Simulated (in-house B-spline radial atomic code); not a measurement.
**Ionising Am46+ with different functionals**

Computed with a radial B-spline atomic code at the basis-set limit: scalar-relativistic (spin-free X2C) Hamiltonian, Fermi nucleus of rms radius 5.9048 fm, spin-polarised at highest spin, spherical fractional occupations for the functionals, the average over the highest-spin determinants for Hartree-Fock. The ionisation energy is the difference of two self-consistent energies, [Kr] 4d10 4f3 → [Kr] 4d10 4f2, without Breit or QED terms; ε is the level of the shell that loses the electron (its least bound occupied spin orbital). There is no spin-orbit coupling in this Hamiltonian.

Hybrids are left out here: with spherical fractional occupations of an open shell their exact exchange keeps a self-interaction that integer-occupation calculations don't have.

```tsv
method	rung	ΔSCF (eV)	-ε(4f) (eV)
Hartree-Fock	Hartree-Fock	2326.0	2328.5
PBEsol	GGA	2327.3	2288.4
r2SCAN	meta-GGA	2326.9	2288.4
revTPSS	meta-GGA	2326.7	2287.8
```

(1) How do they compare with the NIST value?

Results:

(1) NIST lists 2320 eV ± 110 (tabulated theory, ground level to ground level). Errors run from +6.0 to +7.3 eV; all lie within about twice that uncertainty, so the table can't rank the methods. Hartree-Fock also lacks correlation.

Timing: 4 timed runs behind this took 0.26 to 0.41 s of wall time each, on one thread (processor not recorded).
